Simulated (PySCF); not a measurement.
Constitutional and geometric isomers with formula CH7B2N. Gas-phase values, no solvent. One relaxed conformer stands for each flexible species; it need not be the lowest. Strings in code marks are SMILES.

The HOMO from two functionals at the same geometries (B3LYP-D3(BJ)/def2-TZVP), both in PySCF: PBE-D3(BJ)/def2-TZVP and ωB97X-D3(BJ)/def2-TZVP. 

| species | PBE-D3(BJ)/def2-TZVP (eV) |
|---|---|
| `BBCN` | -5.21 |
| `BCNB` | -6.54 |
| `BNBC` (B–N–B–C torsion 180°) | -7.55 |
| `BC(B)N` | -5.63 |
| `BBNC` | -6.46 |
| `CBBN` (C–B–B–N torsion 93°) | -6.09 |

Task: What does ωB97X-D3(BJ)/def2-TZVP give for each?

Result: 
- `BBCN`: -9.12
- `BCNB`: -10.24
- `BNBC` (B–N–B–C torsion 180°): -11.55
- `BC(B)N`: -9.43
- `BBNC`: -10.22
- `CBBN` (C–B–B–N torsion 93°): -9.95
Over these rows, drawn at random from the members with no instability flagged (it was tested for open shells, ions and some series alone), PBE minus ωB97X-D3(BJ): mean +3.84 eV, from +3.70 eV to +4.00 eV.
